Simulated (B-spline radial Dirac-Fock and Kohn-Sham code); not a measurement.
Energy-loss ionisation edge N5 (4d5/2) of Ts

System: the Ts atom in the configuration 1s2 2s2 2p6 3s2 3p6 3d10 4s2 4p6 4d10 4f14 5s2 5p6 5d10 5f14 6s2 6p6 6d10 7s2 7p5 (predicted ground configuration). These are calculated numbers from a radial finite-basis atomic code; the model is the first Born approximation with generalised oscillator strengths from a Dirac-Hartree-Slater potential (longitudinal and transverse terms; continuum final states only, so no white lines or fine structure). The edge is taken at 1811.0 eV (orbital energy of the model).

Input of the calculation (task.json; shells as n, l, electrons):

```json
{"items": [{
  "Z": 117,
  "q": 0,
  "cfg": [[1, 0, 2], [2, 0, 2], [2, 1, 6], [3, 0, 2], [3, 1, 6], [3, 2, 10], [4, 0, 2], [4, 1, 6], [4, 2, 10], [4, 3, 14], [5, 0, 2], [5, 1, 6], [5, 2, 10], [5, 3, 14], [6, 0, 2], [6, 1, 6], [6, 2, 10], [7, 0, 2], [7, 1, 5]],
  "A": 294,
  "rrms": 6.1289,
  "do": "eels",
  "beams": [[60, 50], [60, 100], [80, 5], [80, 100], [100, 5], [100, 10], [100, 50], [100, 100], [120, 50], [120, 100], [200, 5], [200, 50], [200, 100], [300, 100]]
}]}
```

Run with: `python xray2_run.py task.json out`

Edge shape dσ/dE in barn per eV:

| E − edge (eV) | 60 kV, 100 mrad | 100 kV, 10 mrad | 120 kV, 50 mrad |
| --- | --- | --- | --- |
| 1 | 0.935 | 0.0958 | 0.498 |
| 3 | 1.30 | 0.149 | 0.721 |
| 6 | 2.84 | 0.438 | 1.77 |
| 10 | 6.03 | 1.06 | 3.99 |
| 15 | 5.59 | 0.968 | 3.69 |
| 20 | 5.02 | 0.850 | 3.28 |
| 30 | 5.21 | 0.791 | 3.26 |
| 40 | 8.92 | 0.844 | 4.77 |
| 50 | 14.6 | 0.942 | 7.09 |
| 65 | 9.89 | 0.803 | 5.07 |
| 80 | 8.15 | 0.746 | 4.32 |
| 100 | 7.21 | 0.703 | 3.91 |
| 125 | 6.62 | 0.661 | 3.62 |
| 150 | 6.25 | 0.629 | 3.43 |
| 200 | 5.68 | 0.571 | 3.14 |
| 250 | 5.24 | 0.520 | 2.90 |
| 300 | 4.85 | 0.475 | 2.68 |

For the first setting the maximum lies 50 eV above the edge, a delayed edge: the centrifugal barrier keeps slow electrons of high angular momentum away from the core. The intensity 300 eV above the edge is 33 % of the maximum.
